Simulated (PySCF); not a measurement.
Several orderings of computed values.

Species are written as SMILES; each is one conformer at its optimised geometry, gas phase, non-relativistic unless stated. Electronic properties by PySCF.

Dipoles, sizes and rotational constants follow the conformer. The torsions of the flexible species, by atom-mapped SMILES:
- `[CH2:1]=[CH:2][C:3](=[CH2:4])[C:5]([F:6])=[C:7]1[CH:8]=[CH:9][CH:10]=[CH:11]1`: C1–C2–C3–C4 -160°, C2–C3–C5–F6 -136°
- `[SiH3:1][CH2:2][c:3]1[n:4][c:5]2[cH:6][cH:7][cH:8][cH:9][c:10]2[s:11]1`: Si1–C2–C3–N4 86°
- `[CH3:1][O:2]/[CH:3]=[C:4](/[Cl:5])[C@H:6]1[O:7][C:8](=[O:9])[SiH2:10]1`: C1–O2–C3–C4 176°, C3–C4–C6–O7 -62°
- `[CH3:1][O:2][SiH2:3][Si@H:4]([F:5])[O:6][CH2:7][SiH3:8]`: C1–O2–Si3–Si4 180°, O2–Si3–Si4–F5 -88°, Si3–Si4–O6–C7 165°, Si4–O6–C7–Si8 -164°
- `[CH3:1][SiH2:2]/[CH:3]=[C:4](\[Cl:5])[C:6](=[O:7])[O:8][CH:9]=[O:10]`: C1–Si2–C3–C4 74°, C3–C4–C6–O7 3°, C4–C6–O8–C9 179°, C6–O8–C9–O10 0°
- `[CH2:1]=[C:2][CH2:3][NH2:4]`: C1–C2–C3–N4 0°, H–N4–C3–C2 59°, H–N4–C3–C2 -59°

The conformers of `C=NC[SiH2][Si@@H](O)NC(C)=O` and `C[P+]1(CC#N)CCOCC1` aren't listed.

Question: Rank by HOMO–LUMO gap, lowest first (PBE0/pcSseg-1 at GFN2-xTB geometries).
A. `CO/C=C(/Cl)[C@H]1OC(=O)[SiH2]1`
B. `C=CC(=C)C(F)=C1C=CC=C1`
C. `Cc1ccc2c(c1)C(F)=CC2`
D. `C#CC[NH3+]`
E. `[SiH3]Cc1sc2c(n1)cccc2`
F. `C=NC[SiH2][Si@@H](O)NC(C)=O`
G. `C[P+]1(CC#N)CCOCC1`

Answer: B (4.16 eV), C (5.60 eV), E (5.80 eV), A (5.99 eV), F (6.53 eV), D (7.53 eV), G (8.20 eV).

Q: By how much do the two ends of that ranking differ?

A: By 4.04 eV, between `C[P+]1(CC#N)CCOCC1` and `C=CC(=C)C(F)=C1C=CC=C1`.

Question: Rank by dipole moment, lowest first (PBE0/pcSseg-1 at GFN2-xTB geometries).
A. `Cc1ccc2c(c1)C(F)=CC2`
B. `C(OC=O)(/C(=C/[SiH2]C)Cl)=O`
C. `CO/C=C(/Cl)[C@H]1OC(=O)[SiH2]1`
D. `[SiH3]Cc1nc2ccccc2s1`
E. `O([SiH2][Si@@H](OC[SiH3])F)C`

Answer: D (0.89 D), E (1.35 D), A (1.78 D), B (3.39 D), C (4.56 D).

Question: Rank by HOMO energy, highest first (PBE0/pcSseg-1 at GFN2-xTB geometries).
A. `C=NC[SiH2][Si@@H](O)NC(C)=O`
B. `C=CC(=C)C(F)=C1C=CC=C1`
C. `CO/C=C(/Cl)[C@H]1OC(=O)[SiH2]1`
D. `C[P+]1(CC#N)CCOCC1`
E. `C#CC[NH3+]`
F. `CO[SiH2][Si@H](F)OC[SiH3]`
G. `C1C=C(c2cc(C)ccc21)F`
H. `[SiH3]Cc1nc2ccccc2s1`

Answer: B (-6.31 eV), G (-6.41 eV), C (-6.68 eV), H (-6.80 eV), A (-6.97 eV), F (-8.07 eV), D (-12.46 eV), E (-12.82 eV).

Q: By how much do the two ends of that ranking differ?

A: By 6.51 eV, between `C=CC(=C)C(F)=C1C=CC=C1` and `C#CC[NH3+]`.

Question: Rank by smallest rotational constant, highest first (GFN2-xTB).
A. `[S-]c1cccs1`
B. `C=CC(=C)C(F)=C1C=CC=C1`
C. `C=[C]CN` [radical]
D. `[NH3+]CC#C`

Answer: C (4.447 GHz), D (4.083 GHz), A (1.424 GHz), B (0.680 GHz).

Time and hardware: 11 timed runs behind this (inputs of 9 to 23 atoms) took 8.2 s to 2.6 min of wall time each (median 72 s), on one thread of various Arm Neoverse and Intel Xeon processors (where recorded). Some hosts were shared with other jobs.
